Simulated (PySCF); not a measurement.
# C₆ coefficients of unlike pairs at UHF

Calculated with PySCF 2.14 from the dipole response of each species, C₆(A,B) = (3/π) ∫ α_A(iu) α_B(iu) du, in atomic units, from isotropic polarisabilities. For ions this is the dispersion term alone; charge-induced terms of lower order in 1/R come first.

```json
{"species": "P²⁺", "configuration": "[Ne] 3s2 3p1 (2P)", "basis": "aug-cc-pwCVTZ (8s7p5d3f)", "relativity": "none", "α (bohr³)": "9.581", "C₆ (like pair)": "35.17"}
{"species": "Nb³⁺", "configuration": "[Kr] 4d2 (3F)", "basis": "x2c-TZVPPall with one added diffuse shell each of s, p, d, f type (9s7p7d3f1g)", "relativity": "spin-free X2C", "α (bohr³)": "5.572", "C₆ (like pair)": "24.11"}
{"species": "Cu²⁺", "configuration": "[Ar] 3d9 (2D)", "basis": "aug-cc-pVDZ-PP with ECP10MDF (5s5p4d2f)", "relativity": "core potential", "α (bohr³)": "2.070", "C₆ (like pair)": "4.933"}
{"species": "Rn", "configuration": "[Rn] (1S)", "basis": "aug-cc-pVTZ-PP with one added diffuse shell each of d, f type with ECP60MDF (6s5p5d3f)", "relativity": "core potential", "α (bohr³)": "32.79", "C₆ (like pair)": "393.6"}
```

Question: Estimate C₆ for Nb³⁺ with P²⁺.

Answer: The integral gives 27.21. The combination rule 2 C_A C_B / (C_A α_B/α_A + C_B α_A/α_B) gives 27.39 and the geometric mean 29.12.

No spin-orbit coupling is included.

The other pairs:

```csv
pair,C₆
"Rn, Cu²⁺",37.62
"Rn, Nb³⁺",91.51
"Rn, P²⁺",117.6
"Cu²⁺, P²⁺",11.14
"Cu²⁺, Nb³⁺",10.56
```
